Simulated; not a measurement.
The numbers below are computed, except where a source is named.
The tungsten ion W3+, configuration [Xe] 4f14 5d2 6s1 (not the ground configuration). Level of theory: non-relativistic Kohn-Sham, PBEsol, spin-unpolarised, spherical densities, point nucleus; relativity is left out, which matters for an element this heavy (a radial shooting solver on a logarithmic mesh with Libxc functionals).

Local quantities along the radius. ELF = 1/(1 + alpha^2) is the electron localisation function; alpha = (tau - tau_W)/tau_unif compares the Pauli kinetic energy density with that of the uniform gas.

| r (bohr) | ELF | alpha |
|---|---|---|
| 0.001662 | 0.999 | 0.02651 |
| 0.001935 | 0.999 | 0.02799 |
| 0.002253 | 0.999 | 0.02982 |
| 0.002623 | 0.999 | 0.03211 |
| 0.003029 | 0.999 | 0.03483 |
| 0.003526 | 0.999 | 0.03848 |
| 0.004105 | 0.998 | 0.04322 |
| 0.004741 | 0.998 | 0.04910 |
| 0.005519 | 0.997 | 0.05741 |
| 0.006425 | 0.995 | 0.06885 |
| 0.00748 | 0.993 | 0.08501 |
| 0.008639 | 0.989 | 0.1070 |
| 0.01006 | 0.980 | 0.1414 |
| 0.01171 | 0.964 | 0.1943 |
| 0.01363 | 0.928 | 0.2776 |
| 0.01574 | 0.861 | 0.4013 |
| 0.01832 | 0.734 | 0.6020 |
| 0.02133 | 0.560 | 0.8871 |
| 0.02483 | 0.406 | 1.210 |
| 0.02868 | 0.333 | 1.414 |
| 0.03339 | 0.346 | 1.374 |
| 0.03887 | 0.443 | 1.122 |
| 0.04489 | 0.574 | 0.8621 |
| 0.05226 | 0.682 | 0.6821 |
| 0.06084 | 0.721 | 0.6224 |
| 0.07083 | 0.678 | 0.6891 |
| 0.0818 | 0.561 | 0.8852 |
| 0.09523 | 0.417 | 1.183 |
| 0.1109 | 0.367 | 1.313 |
| 0.1291 | 0.454 | 1.097 |
| 0.149 | 0.601 | 0.8154 |
| 0.1735 | 0.700 | 0.6550 |
| 0.202 | 0.677 | 0.6904 |
| 0.2333 | 0.509 | 0.9815 |
| 0.2716 | 0.302 | 1.519 |
| 0.3162 | 0.307 | 1.503 |
| 0.3681 | 0.514 | 0.9721 |
| 0.4251 | 0.681 | 0.6841 |
| 0.4948 | 0.721 | 0.6216 |
| 0.5761 | 0.647 | 0.7382 |
| 0.6707 | 0.476 | 1.050 |
| 0.7745 | 0.329 | 1.427 |
| 0.9017 | 0.322 | 1.450 |
| 1.05 | 0.463 | 1.076 |
| 1.222 | 0.605 | 0.8088 |
| 1.411 | 0.616 | 0.7890 |
| 1.643 | 0.483 | 1.035 |
| 1.913 | 0.276 | 1.618 |
| 2.209 | 0.159 | 2.296 |
| 2.572 | 0.140 | 2.477 |
| 2.994 | 0.191 | 2.055 |
| 3.485 | 0.271 | 1.642 |
| 4.025 | 0.307 | 1.501 |
| 4.686 | 0.263 | 1.674 |
| 5.455 | 0.149 | 2.386 |
| 6.35 | 0.048 | 4.439 |
| 7.334 | 0.009 | 10.38 |

On this mesh the ELF has minima near r = 0.029, 0.11, 0.27, 0.90, 2.6 bohr, which separate the shells, and maxima near 0.061 (0.72), 0.17 (0.70), 0.49 (0.72), 1.4 (0.62), 4.0 (0.31).

Cost: the calculation behind this needed 0.13 s on one thread (processor not recorded).
